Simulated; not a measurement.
`B[SiH](C)BF` + `SC1N[SiH2]1` → `FBC1N[SiH2]1` + `B[SiH](C)S`  (redistribution)

Program: an electronic-structure code. Geometries: PBE0-D4/def2-TZVP. ΔE: electronic, gas phase. CCSD(T)/CBS is the MP2 limit (def2-TZVPP, def2-QZVPP) plus CCSD(T) − MP2 in def2-TZVPP, frozen cores. Each species was taken in one conformer, which may not be the lowest.

| species | SCS-MP2/def2-QZVPP energy (Eh) |
| --- | --- |
| `B[SiH](C)BF` | -480.61729 |
| `SC1N[SiH2]1` | -782.46245 |
| `FBC1N[SiH2]1` | -509.33010 |
| `B[SiH](C)S` | -753.81093 |

(1) Work out ΔE.

Largest T1 diagnostic among the species: 0.014.

## Answers

(1) ΔE = (-509.33010) + (-753.81093) − (-480.61729) − (-782.46245) = -0.06129 Eh = -38.5 kcal/mol. CCSD(T)/CBS gives -37.5 kcal/mol.

From PBE to PBE0 (25 % exact exchange), in def2-TZVPP and without D4, ΔE moves by −2.2 kcal/mol.

Wall-clock times of runs on species here: PBE0-D4/def2-TZVP vibrational analysis (2 runs), 2.7 to 5.8 min each. They ran on 2 threads of Arm Neoverse N1 or Arm Neoverse V1. Shared hosts; development build.
